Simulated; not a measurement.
The numbers below are computed, except where a source is named.
K4+, configuration [He] 2s2 2p5.5 3s2 3p3 4s0.5 (fractional occupations, a model configuration). Level of theory: scalar-relativistic Kohn-Sham, LDA (Slater exchange, Perdew-Zunger correlation), spin-polarised, spherical densities, point nucleus; open shells are filled with parallel spins first (a radial shooting solver on a logarithmic mesh with Libxc functionals).

X-ray form factor f0, the Fourier transform of the density (f0(0) = 15):

sin(theta)/lambda (1/angstrom)  f0 (electrons)
0.05                                    14.770
0.1                                     14.143
0.15                                    13.270
0.2                                     12.302
0.25                                    11.339
0.3                                     10.434
0.4                                      8.887
0.5                                      7.730
0.6                                      6.896
0.8                                      5.701
1                                        4.678
1.25                                     3.545
1.5                                      2.685
2                                        1.744

Timing: the calculation behind this took 0.13 s of wall time on one thread (processor not recorded).
